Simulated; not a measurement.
(2-cyanopyrimidin-4-yl)boronic acid (C5H4BN3O2), SMILES N#Cc1nccc(B(O)O)n1. Heavy atoms are numbered as in [N:1]#[C:2][c:3]1[n:4][cH:5][cH:6][c:7]([B:8]([OH:9])[OH:10])[n:11]1.

Method: PBE-D3(BJ)/def2-SVP.

Bond lengths of the relaxed neutral molecule (Å): N1–C2 1.172, C2–C3 1.451, C3–N4 1.346, C3–N11 1.343, N4–C5 1.339, C5–C6 1.404, C6–C7 1.408, C7–B8 1.606, C7–N11 1.357, B8–O9 1.356, B8–O10 1.366.

Q: How do the bond lengths change in the relaxed cation? (Estimate from the structure and the level; the computed values follow.)

A: 
| bond | neutral (Å) | cation (Å) |
|---|---|---|
| N1–C2 | 1.172 | 1.173 |
| C2–C3 | 1.451 | 1.430 |
| C3–N4 | 1.346 | 1.337 |
| C3–N11 | 1.343 | 1.348 |
| N4–C5 | 1.339 | 1.324 |
| C5–C6 | 1.404 | 1.413 |
| C6–C7 | 1.408 | 1.417 |
| C7–B8 | 1.606 | 1.658 |
| C7–N11 | 1.357 | 1.310 |
| B8–O9 | 1.356 | 1.341 |
| B8–O10 | 1.366 | 1.342 |
